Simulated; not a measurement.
All-electron atom: Nb3+ in [Kr] 4d1.75 5s0.25 (fractional occupations, a model configuration).

Method: Dirac Kohn-Sham, exchange-only B88, spin-unpolarised, spherical densities, point nucleus; open shells fill j = l - 1/2 first; computed with a radial shooting solver on a logarithmic mesh with Libxc functionals.

Energy parts (hartree):
part                   energy
total             -3817.01264
kinetic            3953.22415
electron-nucleus  -9176.78426
Hartree            1523.08240
exchange           -116.53493

Orbitals (lengths in bohr, moments of r in powers of bohr; r(max) is where P^2 peaks):
orbital,occ.,eigenvalue (hartree),r(max),<r>
1s1/2,2,-692.1640,0.02349,0.03609
2s1/2,2,-97.78980,0.1333,0.1577
2p1/2,2,-89.84764,0.1038,0.1346
2p3/2,4,-86.32573,0.1076,0.1391
3s1/2,2,-17.25776,0.3957,0.4431
3p1/2,2,-14.26855,0.3831,0.4386
3p3/2,4,-13.69783,0.3924,0.4491
3d3/2,4,-8.41749,0.3327,0.4309
3d5/2,6,-8.31119,0.3354,0.4344
4s1/2,2,-3.25622,1.027,1.145
4p1/2,2,-2.41717,1.098,1.252
4p3/2,4,-2.33579,1.122,1.280
4d3/2,1.75,-1.11594,1.389,1.709
4d5/2,0,-1.10731,1.399,1.721
5s1/2,0.25,-0.93070,2.575,2.813
5p1/2,0,-0.73235,2.951,3.232
5p3/2,0,-0.71939,3.006,3.286
5d3/2,0,-0.44951,4.219,4.523
5d5/2,0,-0.44790,4.238,4.540

The highest occupied level is 5s1/2 at -25.326 eV. The configuration is held as typed, so some empty levels lie below it. The density falls to 0.001 e/bohr^3 at r = 3.49 bohr.

Timing: the calculation behind this needed 0.19 s of wall time on one thread (processor not recorded).
